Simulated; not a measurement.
Computed order of ionisation of lead. At each step one electron was removed from each of the four highest sub-shells of the ion before, moves of one valence electron (up to charge 6) and the configuration listed by NIST were tried, and the lowest configuration was kept. Calculated with a radial shooting solver on a logarithmic mesh with Libxc functionals: non-relativistic Kohn-Sham, PBE, spin-polarised, spherical densities, point nucleus. Open shells are filled with parallel spins first.

[
 {"species": "Pb", "lowest configuration found": "[Hg] 6p2", "NIST configuration": "same", "margin to the next tried (eV)": "4.165", "IE (eV)": "7.118", "NIST IE (eV)": "7.417", "kind": "exp."},
 {"species": "Pb+", "lowest configuration found": "[Hg] 6p1", "NIST configuration": "same", "margin to the next tried (eV)": "5.049", "IE (eV)": "13.581", "NIST IE (eV)": "15.032", "kind": "exp."},
 {"species": "Pb2+", "lowest configuration found": "[Hg]", "NIST configuration": "same", "margin to the next tried (eV)": "6.209", "IE (eV)": "28.215", "NIST IE (eV)": "31.937", "kind": "exp."},
 {"species": "Pb3+", "lowest configuration found": "[Xe] 4f14 5d10 6s1", "NIST configuration": "same", "margin to the next tried (eV)": "7.739", "IE (eV)": "37.988", "NIST IE (eV)": "42.333", "kind": "exp."},
 {"species": "Pb4+", "lowest configuration found": "[Xe] 4f14 5d10", "NIST configuration": "same", "margin to the next tried (eV)": "21.045", "IE (eV)": "71.022", "NIST IE (eV)": "68.8", "kind": "semi-emp."},
 {"species": "Pb5+", "lowest configuration found": "[Xe] 4f14 5d9", "NIST configuration": "same", "margin to the next tried (eV)": "24.904", "IE (eV)": "87.559", "NIST IE (eV)": "83", "kind": "theory"},
 {"species": "Pb6+", "lowest configuration found": "[Xe] 4f14 5d8", "NIST configuration": "same", "margin to the next tried (eV)": "28.782", "IE (eV)": "104.74", "NIST IE (eV)": "100", "kind": "theory"},
 {"species": "Pb7+", "lowest configuration found": "[Xe] 4f14 5d7", "NIST configuration": "same", "margin to the next tried (eV)": "59.154", "IE (eV)": "122.48", "NIST IE (eV)": "120", "kind": "theory"},
 {"species": "Pb8+", "lowest configuration found": "[Xe] 4f14 5d6", "NIST configuration": "same", "margin to the next tried (eV)": "60.190", "IE (eV)": "140.70", "NIST IE (eV)": "138", "kind": "theory"},
 {"species": "Pb9+", "lowest configuration found": "[Xe] 4f14 5d5", "NIST configuration": "same", "margin to the next tried (eV)": "61.235", "IE (eV)": "164.95", "NIST IE (eV)": "158", "kind": "theory"},
 {"species": "Pb10+", "lowest configuration found": "[Xe] 4f14 5d4", "NIST configuration": "same", "margin to the next tried (eV)": "56.651", "IE (eV)": "184.78", "NIST IE (eV)": "182", "kind": "theory"},
 {"species": "Pb11+", "lowest configuration found": "[Xe] 4f14 5d3", "NIST configuration": "same", "margin to the next tried (eV)": "58.471", "IE (eV)": "205.05", "NIST IE (eV)": "203", "kind": "theory"},
 {"species": "Pb12+", "lowest configuration found": "[Xe] 4f14 5d2", "NIST configuration": "same", "margin to the next tried (eV)": "60.400", "IE (eV)": "225.70", "NIST IE (eV)": "224", "kind": "theory"},
 {"species": "Pb13+", "lowest configuration found": "[Xe] 4f14 5d1", "NIST configuration": "same", "margin to the next tried (eV)": "62.459", "IE (eV)": "246.68", "NIST IE (eV)": "245", "kind": "semi-emp."}
]

Reference values: NIST Atomic Spectra Database (exp. = measured, semi-emp. = semi-empirical, theory = theoretical value adopted there). Relativity is left out here, which matters for elements this heavy. Open shells are spherical and high-spin; term and fine-structure splittings are not resolved.

Time and hardware: 15 timed runs behind this took 0.28 to 5.7 s of wall time each (median 0.29 s), on one thread (processor not recorded).
